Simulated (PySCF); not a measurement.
**`BP[SiH2]CC(F)(F)F`, C$_{2}$H$_{7}$BF$_{3}$PSi**

Molfile (atoms numbered from 1):
```
C2H7BF3PSi
     RDKit          3D

 15 14  0  0  0  0  0  0  0  0999 V2000
    3.3852    0.3748    0.1162 B   0  0  0  0  0  0  0  0  0  0  0  0
    1.9557   -0.6061    0.6940 P   0  0  0  0  0  0  0  0  0  0  0  0
    0.2395    0.1058   -0.5253 Si  0  0  0  0  0  4  0  0  0  0  0  0
   -1.3004   -0.5085    0.4313 C   0  0  0  0  0  0  0  0  0  0  0  0
   -2.5318   -0.0681   -0.2881 C   0  0  0  0  0  0  0  0  0  0  0  0
   -2.6313    1.2711   -0.3665 F   0  0  0  0  0  0  0  0  0  0  0  0
   -2.5769   -0.5170   -1.5545 F   0  0  0  0  0  0  0  0  0  0  0  0
   -3.6712   -0.4871    0.2930 F   0  0  0  0  0  0  0  0  0  0  0  0
    4.1295    0.8597    0.8733 H   0  0  0  0  0  0  0  0  0  0  0  0
    3.5992    0.4024   -1.0329 H   0  0  0  0  0  0  0  0  0  0  0  0
    1.6703   -0.0827    1.9409 H   0  0  0  0  0  0  0  0  0  0  0  0
    0.1043    1.5547   -0.7240 H   0  0  0  0  0  0  0  0  0  0  0  0
    0.2915   -0.5814   -1.8164 H   0  0  0  0  0  0  0  0  0  0  0  0
   -1.3484   -0.1140    1.4451 H   0  0  0  0  0  0  0  0  0  0  0  0
   -1.3198   -1.5955    0.4921 H   0  0  0  0  0  0  0  0  0  0  0  0
  1  2  1  0
  2  3  1  0
  3  4  1  0
  4  5  1  0
  5  6  1  0
  5  7  1  0
  5  8  1  0
  1  9  1  0
  1 10  1  0
  2 11  1  0
  3 12  1  0
  3 13  1  0
  4 14  1  0
  4 15  1  0
M  END
```

Computed with PySCF, GIAO PBE0/pcSseg-1 magnetisability, rotational g tensor and spin-rotation constants, non-relativistic, gas phase. Geometry: GFN2-xTB.

Q: Give the nuclear spin-rotation constants along the inertial axes (H = +C I·J) beside the isotropic shieldings.

A: Rotational constants 3.8286, 0.5649, 0.5483 GHz. A star marks the isotopologue with that one atom substituted, in its own axes.
| atom | isotope | Caa (kHz) | Cbb (kHz) | Ccc (kHz) | mean (kHz) | σ (ppm) |
| --- | --- | --- | --- | --- | --- | --- |
| B1 | 11B | 1.363 | 0.234 | 0.183 | 0.593 | 14.7 |
| P2 | 31P | 3.909 | 0.683 | 0.700 | 1.764 | 487.4 |
| F6 | 19F | 6.312 | 0.637 | 0.603 | 2.517 | 245.6 |
| F7 | 19F | 6.141 | 0.642 | 0.619 | 2.467 | 246.0 |
| F8 | 19F | 4.109 | 0.907 | 0.727 | 1.914 | 238.2 |
| H9 | 1H | 0.059 | -0.044 | 0.004 | 0.007 | 22.9 |
| H10 | 1H | -0.337 | 0.033 | -0.016 | -0.107 | 23.3 |
| H11 | 1H | -0.420 | -0.035 | -0.008 | -0.154 | 28.7 |
| H12 | 1H | -0.334 | -0.017 | -0.012 | -0.121 | 26.9 |
| H13 | 1H | -0.326 | -0.037 | 0.008 | -0.118 | 26.8 |
| H14 | 1H | -0.424 | -0.040 | -0.015 | -0.160 | 30.1 |
| H15 | 1H | -0.417 | -0.032 | -0.021 | -0.157 | 29.8 |
| Si3 | 29Si* | -2.100 | -0.328 | -0.314 | -0.914 | 404.8 |
| C4 | 13C* | 0.498 | 0.088 | 0.091 | 0.225 | 163.2 |
| C5 | 13C* | 1.190 | 0.175 | 0.178 | 0.514 | 50.7 |

For the geometry as given, no vibrational averaging.

Q: How do the rotational constants and the g tensor change when H9, H10, H11, H12, H13, H14, H15 are replaced by deuterium?

A: Constants 3.3459, 0.5325, 0.5148 GHz; g -0.0417, -0.0105, -0.0088, against -0.0474, -0.0109, -0.0095 before.

Timing: the PySCF run behind this (15 atoms in its input) needed 30 s (wall time) on one thread of Arm Neoverse V1, with a peak memory of 0.82 GiB. The host was shared with other jobs, which can slow a run.
